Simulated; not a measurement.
Reactions of C$_{2}$H$_{8}$OSi$_{2}$, SMILES `O[SiH2]C=C[SiH3]`.

Calculated with an electronic-structure code (gas phase, PBE0-D4/def2-TZVP geometries, no zero-point term in ΔE). CCSD(T)/CBS is the MP2 limit (def2-TZVPP, def2-QZVPP) plus CCSD(T) − MP2 in def2-TZVPP, frozen cores. This one scheme is used for every species. Double bonds are as drawn, so ΔE can hold a change between cis and trans. DFT in def2-TZVPP. def2 core potentials past Kr. For Sb outer-core shells are correlated without core-valence functions, which leaves a few kJ/mol of doubt a bond. Each species was taken in one conformer, which may not be the lowest.

| reaction | MP2/CBS(def2) (kJ/mol) | PBE-D4 (kJ/mol) | CCSD/CBS(def2) (kJ/mol) |
| --- | --- | --- | --- |
| `O[SiH2]/C=C/[SiH3]` + `[NH2][SbH2]` → `[SiH3][NH][SbH2]` + `C=C[SiH2]O` | -62 | -47 | -61 |
| `O[SiH2]/C=C/[SiH3]` + `[SiH3]P` → `O[SiH2]P[SiH3]` + `C=C[SiH3]` | -29 | -33 | -25 |
| `O[SiH2]/C=C/[SiH3]` + H–F → `O[SiH2]/C=C/F` + SiH₄ | 77 | 50 | 66 |
| `O[SiH2]/C=C/[SiH3]` + `OC1[SiH2]S1` → `[SiH3]OC1[SiH2]S1` + `C=C[SiH2]O` | -83 | -68 | -83 |
| `O[SiH2]/C=C/[SiH3]` + `C=C[SiH2]N` → `C=C[SiH2]N[SiH2]O` + `C=C[SiH3]` | -78 | -69 | -78 |
| `O[SiH2]/C=C/[SiH3]` + HCl → `[SiH3]/C=C/[SiH2]Cl` + H₂O | -15 | -13 | -10 |
| `O[SiH2]/C=C/[SiH3]` → `C1O[SiH2]C[SiH2]1` | -57 | -64 | -51 |
| `O[SiH2]/C=C/[SiH3]` + `OB[SiH3]` → `[SiH3]BO[SiH3]` + `C=C[SiH2]O` | -83 | -66 | -85 |
| `O[SiH2]/C=C/[SiH3]` + `N[SiH2][AlH2]` → `O[SiH2]N[SiH2][AlH2]` + `C=C[SiH3]` | -75 | -65 | -75 |
| `O[SiH2]/C=C/[SiH3]` → `CC(=O)[SiH2][SiH3]` | 142 | 85 | 132 |

(1) Give the CCSD(T)/CBS values in the same order. (An estimate is asked.)

Largest T1 diagnostic: 0.015, for `CC(=O)[SiH2][SiH3]`.

## Answers

(1) The program gave: -59, -27, 67, -81, -78, -11, -51, -82, -74, 129 kJ/mol.

Wall-clock times of runs on species here (2 to 15 atoms): CCSD(T)/def2-QZVPP single point (5 runs), 0.75 to 16 s each on 2 threads, plus one NVIDIA H100 GPU for one of the runs; PBE0-D4/def2-TZVP vibrational analysis (20 runs), 0.8 s to 5.3 min each on 2 to 4 threads, plus one NVIDIA H100 GPU for one of the runs. They ran on various AMD EPYC, Arm Neoverse and Intel Xeon processors (where recorded). Some hosts and some GPUs were shared, and the program was a development build.
